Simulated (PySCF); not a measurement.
Someone meant to run CASSCF(9,7)/STO-3G (PySCF) on C$_{6}$H$_{14}$Se, charge +1, doublet, at a GFN2-xTB geometry (a state made from the parent by changing its charge; the spin is typed, not shown lowest).

The PySCF input:
```python
from pyscf import gto, scf, mcscf
import numpy

mol = gto.Mole()
mol.atom = '''
    C     2.068106    0.921022    1.099275
    C     1.434906   -0.391639    0.658083
    C     2.446069   -1.360563    0.081073
    Se    0.055060    0.028922   -0.723013
    C    -1.520249    0.346811    0.462576
    C    -2.438391    1.364596   -0.181887
    C    -2.204923   -0.992888    0.697308
    H     2.606491    1.391703    0.278831
    H     2.783119    0.709167    1.892513
    H     1.332504    1.622423    1.490200
    H     0.884933   -0.844595    1.488244
    H     1.975137   -2.287871   -0.239980
    H     3.181940   -1.603074    0.845452
    H     2.976669   -0.925220   -0.763675
    H    -1.104858    0.729074    1.399663
    H    -1.929951    2.311606   -0.353381
    H    -2.832533    1.000931   -1.129018
    H    -3.282822    1.550083    0.479267
    H    -1.532652   -1.727555    1.138004
    H    -2.610220   -1.393661   -0.229860
    H    -3.032914   -0.840377    1.387616
'''
mol.basis = 'sto-3g'
mol.charge = 1
mol.spin = 1
mol.verbose = 4
mol.build()

mf = scf.ROHF(mol)
mf.kernel()
mc = mcscf.CASSCF(mf, 63, 9)
mc.fix_spin_(ss=0.75)
mc.kernel()
occ = numpy.linalg.eigvalsh(mc.fcisolver.make_rdm1(mc.ci, mc.ncas, mc.nelecas))[::-1]
ss = mc.fcisolver.spin_square(mc.ci, mc.ncas, mc.nelecas)[0]
print('natural occupations', occ.round(4), ' <S^2>', round(ss, 4))
```

Output, abridged:

```
method = ROHF
initial guess = minao
damping factor = 0
level_shift factor = 0
DIIS = <class 'pyscf.scf.diis.CDIIS'>
diis_start_cycle = 1
diis_space = 8
diis_damp = 0
SCF conv_tol = 1e-09
SCF conv_tol_grad = None
SCF max_cycles = 50
direct_scf = True
direct_scf_tol = 1e-13
num. doubly occ = 41  num. singly occ = 1
Set gradient conv threshold to 3.16228e-05
init E= -2603.69949166245
  HOMO = -0.419123405720868  LUMO = 0.00269354369771146  gap/eV = 11.47822
cycle= 1 E= -2605.72436130762  delta_E= -2.02  |g|= 0.549  |ddm|= 3.69
  HOMO = -0.277486917646133  LUMO = 0.133591747187509  gap/eV = 11.18602
cycle= 2 E= -2605.94504456071  delta_E= -0.221  |g|= 0.302  |ddm|= 1.18
  HOMO = -0.363601632756893  LUMO = 0.112530173290239  gap/eV = 12.95621
cycle= 3 E= -2605.9808045243  delta_E= -0.0358  |g|= 0.0642  |ddm|= 0.314
  HOMO = -0.381084772762073  LUMO = 0.0874628144092461  gap/eV = 12.74983
cycle= 4 E= -2605.9846053132  delta_E= -0.0038  |g|= 0.0125  |ddm|= 0.145
  HOMO = -0.375640824629332  LUMO = 0.0956993599430112  gap/eV = 12.82582
cycle= 5 E= -2605.98471293394  delta_E= -0.000108  |g|= 0.00272  |ddm|= 0.0232
  HOMO = -0.374135522937114  LUMO = 0.0964568843733667  gap/eV = 12.80547
cycle= 6 E= -2605.98471893929  delta_E= -6.01e-06  |g|= 0.000546  |ddm|= 0.00588
  HOMO = -0.373967223523829  LUMO = 0.0965866100812702  gap/eV = 12.80442
cycle= 7 E= -2605.98471922459  delta_E= -2.85e-07  |g|= 0.000108  |ddm|= 0.00124
  HOMO = -0.374000618288651  LUMO = 0.0965899823017041  gap/eV = 12.80542
cycle= 8 E= -2605.98471924334  delta_E= -1.88e-08  |g|= 3e-05  |ddm|= 0.000358
  HOMO = -0.373994664729995  LUMO = 0.0965898634390775  gap/eV = 12.80526
cycle= 9 E= -2605.98471924513  delta_E= -1.79e-09  |g|= 8.03e-06  |ddm|= 0.000121
  HOMO = -0.373995589872538  LUMO = 0.0965894998273613  gap/eV = 12.80527
cycle= 10 E= -2605.98471924523  delta_E= -9.91e-11  |g|= 1.49e-06  |ddm|= 3.08e-05
  HOMO = -0.373995870930336  LUMO = 0.0965894099286999  gap/eV = 12.80528
Extra cycle  E= -2605.98471924524  delta_E= -4.55e-12  |g|= 5.94e-07  |ddm|= 3.03e-06
converged SCF energy = -2605.98471924524
Traceback (most recent call last):
  File "input.py", line 38, in <module>
  File "site-packages/pyscf/mcscf/mc1step.py", line 870, in kernel
  File "site-packages/pyscf/mcscf/casci.py", line 878, in check_sanity
AssertionError
```

Find the mistake and give the fix.

The active space reaches past the basis. The run stops with an error: `AssertionError`. Mend: 7 orbitals.
```diff
 mf.kernel()
-mc = mcscf.CASSCF(mf, 63, 9)
+mc = mcscf.CASSCF(mf, 7, 9)
 mc.fix_spin_(ss=0.75)
```
The mended run converges to -2606.02360 Eh.
